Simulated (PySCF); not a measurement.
A series of related molecules.

All values: CAM-B3LYP/def2-SVPD (PySCF) at PBE0-D3(BJ)/def2-SVP geometries, gas phase, one conformer each. Core orbitals are frozen in the response; Δα² is half the sum of the squared differences of the principal polarisabilities.

Question: Rank by mean static polarisability, lowest first.
A. `CC(C)OC[O+](C)[AlH3-]`
B. `C[O+]([AlH3-])COC=O`
C. `C[O+]([AlH3-])CC1CCC1`
D. `FC(C[O+](C)[AlH3-])F`
E. `C[O+]([AlH3-])CB(Cl)Cl`
F. `[O+](CC(C)C)(C)[AlH3-]`

Answer: D (11.26 Å³), B (11.87 Å³), F (14.64 Å³), E (14.93 Å³), A (15.32 Å³), C (15.73 Å³).

Question: Rank by vertical ionisation energy (ΔSCF), highest first.
A. `CC(C)C[O+](C)[AlH3-]`
B. `C[O+]([AlH3-])COC=O`
C. `[SiH3]OC[O+](C)[AlH3-]`

Answer: B (9.96 eV), C (9.76 eV), A (9.58 eV).

Question: Rank by HOMO–LUMO gap, highest first.
A. `C[O+]([AlH3-])COC=O`
B. `CB(C)C[O+](C)[AlH3-]`
C. `C[O+]([AlH3-])CO[SiH3]`
D. `C[O+]([AlH3-])CC(F)F`
E. `C[O+]([AlH3-])CB(Cl)Cl`

Answer: D (9.80 eV), C (9.51 eV), A (9.07 eV), B (8.83 eV), E (7.89 eV).

All values together:

| SMILES | formula | μ (D) | HOMO (eV) | LUMO (eV) | α (Å³) | Δα (Å³) | electrons | α per electron (Å³) | ΔSCF removal energy (eV) |
| --- | --- | --- | --- | --- | --- | --- | --- | --- | --- |
| C[O+]([AlH3-])COC=O | C3H9AlO3 | 3.63 | -8.91 | 0.17 | 11.87 | 2.25 | 64 | 0.185 | 9.96 |
| C[O+]([AlH3-])CC1CCC1 | C6H15AlO | 5.42 | -8.66 | 0.89 | 15.73 | 3.28 | 72 | 0.219 | 9.61 |
| C[O+]([AlH3-])CO[SiH3] | C2H11AlO2Si | 3.95 | -8.80 | 0.71 | 13.65 | 2.27 | 66 | 0.207 | 9.76 |
| C[O+]([AlH3-])CB(Cl)Cl | C2H8AlBCl2O | 4.79 | -8.75 | -0.86 | 14.93 | 3.33 | 80 | 0.187 | 9.71 |
| CC(C)C[O+](C)[AlH3-] | C5H15AlO | 5.23 | -8.64 | 0.85 | 14.64 | 2.25 | 66 | 0.222 | 9.58 |
| CC(C)OC[O+](C)[AlH3-] | C5H15AlO2 | 4.01 | -8.72 | 0.88 | 15.32 | 2.56 | 74 | 0.207 | 9.66 |
| C[O+]([AlH3-])CC(F)F | C3H9AlF2O | 3.39 | -9.00 | 0.80 | 11.26 | 1.42 | 66 | 0.171 | 10.01 |
| CB(C)C[O+](C)[AlH3-] | C4H14AlBO | 5.47 | -8.59 | 0.24 | 14.80 | 2.37 | 64 | 0.231 | 9.52 |

Conformers: `[CH3:1][O+:2]([AlH3-:3])[CH2:4][O:5][CH:6]=[O:7]` with C1–O2–C4–O5 -79°, O2–C4–O5–C6 96°, C4–O5–C6–O7 -2°; `[CH3:1][O+:2]([AlH3-:3])[CH2:4][CH:5]1[CH2:6][CH2:7][CH2:8]1` with C1–O2–C4–C5 -73°, O2–C4–C5–C6 79°, C4–C5–C6–C7 139°, C5–C6–C7–C8 -19°, C6–C7–C8–C5 19°, C4–C5–C8–C7 -143°; `[CH3:1][O+:2]([AlH3-:3])[CH2:4][O:5][SiH3:6]` with C1–O2–C4–O5 66°, O2–C4–O5–Si6 81°; `[CH3:1][O+:2]([AlH3-:3])[CH2:4][B:5]([Cl:6])[Cl:7]` with C1–O2–C4–B5 -81°, O2–C4–B5–Cl6 176°; `[CH3:1][CH:2]([CH3:3])[CH2:4][O+:5]([CH3:6])[AlH3-:7]` with C1–C2–C4–O5 57°, C2–C4–O5–C6 -111°; `[CH3:1][CH:2]([CH3:3])[O:4][CH2:5][O+:6]([CH3:7])[AlH3-:8]` with C1–C2–O4–C5 -81°, C2–O4–C5–O6 -77°, O4–C5–O6–C7 -63°; `[CH3:1][O+:2]([AlH3-:3])[CH2:4][CH:5]([F:6])[F:7]` with C1–O2–C4–C5 86°, O2–C4–C5–F6 -67°; `[CH3:1][B:2]([CH3:3])[CH2:4][O+:5]([CH3:6])[AlH3-:7]` with C1–B2–C4–O5 -175°, B2–C4–O5–C6 -82°.

Question: How closely does the mean polarisability follow the number of electrons in this set?

Answer: The correlation coefficient is 0.54; α per electron runs from 0.171 to 0.231 Å³.

Cost: 8 timed runs behind this (TDDFT CAM-B3LYP/def2-SVPD; inputs of 15 to 23 atoms) took 2.7 to 11 min of wall time each (median 4.4 min), on one thread of various AMD EPYC and Arm Neoverse processors (where recorded). Some hosts were shared with other jobs.
